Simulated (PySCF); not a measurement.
Si(H)(OH)(SiH3)2 (H8OSi3), SMILES O[SiH]([SiH3])[SiH3]. Heavy atoms are numbered as in [SiH:1]([OH:2])([SiH3:3])[SiH3:4]. Hydrogens are named by the atom that carries them.

Coordinates come from a PBE0-D3(BJ)/def2-SVP optimisation. Other conformers were not sampled.

Method: PBE0/def2-TZVP (PySCF).

ESP charges are fitted to the potential on shells at 1.4 to 2.0 van der Waals radii. Atomic charges (e), one atom of each kind:

```csv
atom,Löwdin,IAO,ESP fit,meta-Löwdin,Mulliken
Si1 (SiH),-0.05,0.62,0.44,0.56,0.31
O2 (OH),-0.14,-0.80,-0.62,-0.74,-0.52
Si3 (SiH3),0.10,0.25,-0.07,0.16,-0.02
H on Si1,-0.02,-0.11,-0.05,-0.08,-0.01
H on O2,0.18,0.37,0.42,0.35,0.32
H on Si3,-0.03,-0.10,-0.01,-0.07,-0.01
```

Computed Mayer and Wiberg (Löwdin basis) orders of the bonds:
```tsv
bond	Mayer	Wiberg
Si1–O2	1.15	1.65
Si1–Si3	0.94	1.12
Si1–Si4	0.94	1.12
```
